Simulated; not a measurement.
Species: Am2+. Configuration: [Hg] 5f7 6p4 7s2 (not the ground configuration). Method: scalar-relativistic Kohn-Sham, BLYP, spin-polarised, spherical densities, finite nucleus; open shells are filled with parallel spins first (spin-orbit coupling, left out, can overturn this in heavy ions); Fermi nuclear charge, rms radius 5.9048 fm; computed with a radial shooting solver on a logarithmic mesh with Libxc functionals.

Local quantities along the radius. ELF = 1/(1 + alpha^2) is the electron localisation function; alpha = (tau - tau_W)/tau_unif compares the Pauli kinetic energy density with that of the uniform gas (summed over spins); s = |grad rho|/(2 (3 pi^2)^(1/3) rho^(4/3)) is the reduced gradient; r v_xc is r times the local exchange-correlation potential of spin up (hartree bohr). tau is taken from the large components.

r (bohr),ELF,alpha,s,r v_xc
0.0008504,1.000,0.01908,1.017,-0.1614
0.001162,1.000,0.02223,0.8781,-0.1866
0.001587,0.999,0.02702,0.7776,-0.2189
0.002168,0.999,0.03468,0.7100,-0.2588
0.002962,0.998,0.04778,0.6718,-0.3060
0.004079,0.995,0.07298,0.6611,-0.3599
0.005573,0.985,0.1240,0.6778,-0.4138
0.007614,0.945,0.2408,0.7168,-0.4625
0.0104,0.785,0.5240,0.7517,-0.4996
0.01421,0.460,1.083,0.6912,-0.5260
0.01957,0.341,1.391,0.4467,-0.5693
0.02673,0.546,0.9115,0.2841,-0.6958
0.03652,0.739,0.5939,0.3407,-0.8372
0.0499,0.639,0.7513,0.4622,-0.8991
0.06817,0.359,1.337,0.3807,-0.9072
0.09313,0.534,0.9334,0.2008,-1.083
0.1282,0.694,0.6637,0.3554,-1.239
0.1752,0.355,1.349,0.4114,-1.166
0.2394,0.523,0.9551,0.1544,-1.355
0.327,0.704,0.6478,0.3704,-1.496
0.4467,0.352,1.355,0.5391,-1.271
0.6103,0.515,0.9696,0.2813,-1.340
0.8405,0.599,0.8179,0.4581,-1.411
1.148,0.459,1.086,0.5541,-1.331
1.569,0.499,1.002,0.7044,-1.232
2.143,0.275,1.625,1.029,-0.9853
2.928,0.245,1.756,1.058,-0.7780
4,0.737,0.5973,1.778,-0.6313
5.508,0.936,0.2614,4.890,-0.4611
7.525,0.914,0.3069,19.58,-0.2422

On this mesh the ELF has minima near r = 0.020, 0.068, 0.20, 0.52, 1.1, 2.5 bohr, which separate the shells, and maxima near 0.037 (0.74), 0.13 (0.69), 0.33 (0.70), 0.72 (0.64), 1.6 (0.50), 6.4 (0.94).

The run behind this needed 0.33 s (wall time) on one thread of AMD EPYC 7R43. The host was shared with other jobs, which can slow a run.
